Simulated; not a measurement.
One start relaxed at several levels (unnamed code in def2-TZVP; correlated levels with the program's default frozen cores; PBE unrestricted, r2SCAN unrestricted, B3LYP (VWN5) unrestricted, PBE0 unrestricted, CCSD(T) unrestricted): hydrogen bromide, multiplicity 1.

```xyz
2

Br     0.7058     0.0103     0.0185
H     -0.7058    -0.0103    -0.0185
```
Charge 0, spin multiplicity 1.

CCSD(T) started from a stationary point reached with PBE0/def2-TZVP. Bonds are judged by distance (1.2 times the sum of covalent radii, 1.32 for bridging hydrogen, 1.5 where pieces are held stiffly; atoms across a flat four-ring of two O, N, S or halogen bridges, and doubly bridged s-block atoms, are not joined).

```
level         first stationary point  lowering from it (kcal/mol)  final structure  point group  Br–H bonds (Å)  lowest mode (cm⁻¹)  rough cost (core-s, shared machine)
------------  ----------------------  ---------------------------  ---------------  -----------  --------------  ------------------  -----------------------------------
PBE                          minimum                          0.0       same bonds          C∞v           1.433                2572                                    9
r2SCAN                       minimum                          0.0       same bonds          C∞v           1.421                2650                                   10
B3LYP (VWN5)                 minimum                          0.0       same bonds          C∞v           1.425                2615                                   10
PBE0                         minimum                          0.0       same bonds          C∞v           1.421                2668                                   10
CCSD(T)                      minimum                          0.0       same bonds          C∞v           1.421                2666       100 (from a pre-relaxed start)
```

No other multiplicity that converged ends lower.
PBE, r2SCAN, B3LYP (VWN5), PBE0: At the end point <S²> = 0.00.
CCSD(T): At the end point <S²> of the reference = 0.00.
